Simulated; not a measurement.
Reactions of BClH9NSi3 (`BN([SiH2][SiH3])[SiH2]Cl`).

Program: an electronic-structure code. Geometries: PBE0-D4/def2-TZVP. ΔE: electronic, gas phase. CBS: MP2 limit from def2 TZ/QZ plus the TZ coupled-cluster correction, frozen cores. This one scheme is used for every species. Functionals use def2-TZVPP. One conformer a species, not always the lowest.

| reaction | CCSD/CBS(def2) (kJ/mol) | HF/CBS(def2) (kJ/mol) | PBE0-D4 (kJ/mol) | ωB97X-V (kJ/mol) | CCSD(T)/CBS(def2) (kJ/mol) |
| --- | --- | --- | --- | --- | --- |
| `BN([SiH2][SiH3])[SiH2]Cl` + `COC(O)S` → `BSC(O)OC` + `[SiH3][SiH2]N[SiH2]Cl` | 16 | 23 | 5 | 13 | 13 |
| `BN([SiH2][SiH3])[SiH2]Cl` + `C=NC(=C)F` → `C=N/C(F)=C/[SiH3]` + `BN([SiH3])[SiH2]Cl` | -5 | -17 | 6 | -3 | -5 |
| `BN([SiH2][SiH3])[SiH2]Cl` + `C[SiH](S)Cl` → `C[SiH](Cl)S[SiH2]Cl` + `BN[SiH2][SiH3]` | -11 | -6 | -20 | -13 | -12 |
| `BN([SiH2][SiH3])[SiH2]Cl` → `BN[SiH2][SiH3]` + `[SiH]Cl` | 250 | 236 | 255 | 260 | 254 |
| `BN([SiH2][SiH3])[SiH2]Cl` + `CC(F)S` → `CC(F)S[SiH3]` + `BN([SiH3])[SiH2]Cl` | -51 | -61 | -42 | -48 | -51 |
| `BN([SiH2][SiH3])[SiH2]Cl` + CH₃SH → `CS[SiH2][SiH3]` + `BN[SiH2]Cl` | -18 | -19 | -25 | -19 | -18 |
| `BN([SiH2][SiH3])[SiH2]Cl` + `N=C[SiH2]N` → `N=C([SiH3])[SiH2]N` + `BN([SiH3])[SiH2]Cl` | 10 | 5 | 18 | 12 | 9 |
| `BN([SiH2][SiH3])[SiH2]Cl` + `CN[SiH2]O` → `CN([SiH2]O)[SiH2]Cl` + `BN[SiH2][SiH3]` | -10 | -11 | -11 | -11 | -10 |
| `BN([SiH2][SiH3])[SiH2]Cl` + `[CH2]1[NH][AlH]1` → `[SiH3][SiH2][N]1[CH2][AlH]1` + `BN[SiH2]Cl` | -30 | -42 | -29 | -29 | -29 |
| `BN([SiH2][SiH3])[SiH2]Cl` + `OBO` → `OBO[SiH2][SiH3]` + `BN[SiH2]Cl` | -44 | -63 | -38 | -44 | -41 |

Largest T1 diagnostic: 0.015, for `[CH2]1[NH][AlH]1`.

Wall-clock times of runs on species here (3 to 15 atoms): PBE0-D4/def2-TZVPP single point (24 runs), 0.35 to 8 s each on 2 to 4 threads, plus one NVIDIA H100 GPU for 4 of the runs; PBE0-D4/def2-TZVP vibrational analysis (13 runs), 7.5 s to 6.3 min each on 2 to 4 threads. They ran on various AMD EPYC, Arm Neoverse and Intel Xeon processors (where recorded). Some hosts and some GPUs were shared, and the program was a development build.
